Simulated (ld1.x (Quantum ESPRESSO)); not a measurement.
**phosphorus: what ld1.x (Quantum ESPRESSO) 7.5 does with a changed input**

Command:

```bash
ld1.x < P.in > P.out
```

Input:

```
&input
   title='P', zed=15., rel=0, dft='BP', iswitch=3,
   config='[Ne] 3s2 3p3',
   nld=2, rlderiv=1.95, eminld=-3.0, emaxld=5.0, deld=0.02
 /
 &inputp
   pseudotype=3, tm=.true., lloc=-1, rcloc=0.95,
   nlcc=.true., rcore=0.60,
   which_augfun='PSQ', rmatch_augfun_nc=.true.,
   file_pseudopw='P.UPF', file_wfcaegen='ae.wfc', file_wfcncgen='nc.wfc', file_beta='beta', file_chi='chi', file_wfcusgen='us.wfc'
 /
4
3S  1  0   3.00   0.00  1.60  1.80  0.0
3S  1  0   0.00   2.65  1.60  1.80  0.0
3P  2  1   3.00   0.00  0.90  1.20  0.0
3P  2  1   0.00   3.30  0.90  1.20  0.0
 &test
   configts(1)='3s2 3p3'
 /
```

Output:

```
Program LD1 v.7.5

 %%%%%%%%%%%%%%%%%%%%%%%%%%%%%%%%%%%%%%%%%%%%%%%%%%%%%%%%%%%%%%%%%%%%%%%%%%%%%%
     Error in routine read_psconfig (1):
     occupations (l) wrong
 %%%%%%%%%%%%%%%%%%%%%%%%%%%%%%%%%%%%%%%%%%%%%%%%%%%%%%%%%%%%%%%%%%%%%%%%%%%%%%

     stopping ...
```

**Question.** This input was made by a single change from one that runs to its end. What was changed?

**Answer.** The change: occupation of 3S in the list raised by one against config. The program refuses the input: "read_psconfig: occupations (l) wrong".
